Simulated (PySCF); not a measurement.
These 2 structures share the formula C8H20BN. The calculation used PBE0-D3(BJ)/def2-SVP geometry optimisation, gas phase (PySCF). One conformer each; no zero-point energy, no entropy. No frequencies were run at this level. Point groups hold within 0.08 Å.

Problem. Rank from lowest to highest electronic energy at this level (kcal/mol).
A. `[CH3:1][CH2:2][CH2:3][C@H:4]1[CH2:5][BH2-:6][N+:7]([CH3:8])([CH3:9])[CH2:10]1` with C1–C2–C3–C4 180°, C2–C3–C4–C5 64°, C3–C4–C5–B6 147°, C4–C5–B6–N7 0°, C5–B6–N7–C8 94°, B6–N7–C10–C4 41°
B. `[CH3:1][CH:2]([CH3:3])[C@H:4]1[CH2:5][BH2-:6][N+:7]([CH3:8])([CH3:9])[CH2:10]1` with C1–C2–C4–C5 62°, C2–C4–C5–B6 136°, C4–C5–B6–N7 13°, C5–B6–N7–C8 84°, B6–N7–C10–C4 44°

Solution. B (0.0), A (0.8).

Neighbours under 2.5 kcal/mol apart (CC(C)[C@H]1C[BH2-][N+](C)(C)C1 and CCC[C@H]1C[BH2-][N+](C)(C)C1) can change places with a better method, another conformer or zero-point energy.

```
                        SMILES      E (Eh)  E rel (kcal/mol)  dipole (D)  point group       A, B, C (MHz)
CC(C)[C@H]1C[BH2-][N+](C)(C)C1  -395.75884               0.0        4.27           C1  2369, 795.9, 703.4
  CCC[C@H]1C[BH2-][N+](C)(C)C1  -395.75754               0.8        4.30           C1  3103, 590.5, 569.3
```

Problem. How do the relative energies change in single points at HF/pcSseg-1 (no added dispersion term) on the same geometries?

Solution. 
| SMILES | PBE0-D3(BJ)/def2-SVP (kcal/mol) | HF/pcSseg-1 (kcal/mol) | shift |
| --- | --- | --- | --- |
| CC(C)[C@H]1C[BH2-][N+](C)(C)C1 | 0.0 | 0.8 | +0.8 |
| CCC[C@H]1C[BH2-][N+](C)(C)C1 | 0.8 | 0.0 | -0.8 |

Each column counts from its own lowest isomer. CCC[C@H]1C[BH2-][N+](C)(C)C1 becomes the lowest; the largest shift is 0.8 kcal/mol.

Problem. As an exercise, what shares would exp(−E/RT) give at 298.15 K from these electronic energies alone (no entropy, no degeneracies)?

Solution. RT = 0.592 kcal/mol: CC(C)[C@H]1C[BH2-][N+](C)(C)C1 79.8 %, CCC[C@H]1C[BH2-][N+](C)(C)C1 20.2 %.

Wall times with 30 atoms in the input: HF/pcSseg-1 NMR shielding (2 runs), 31 to 78 s each; PBE0-D3(BJ)/def2-SVP geometry optimisation (2 runs), 2.5 to 4.4 min each. They ran on one thread of Arm Neoverse N1 or Arm Neoverse V2. Each time covers all that its run computed. The hosts were shared with other jobs.
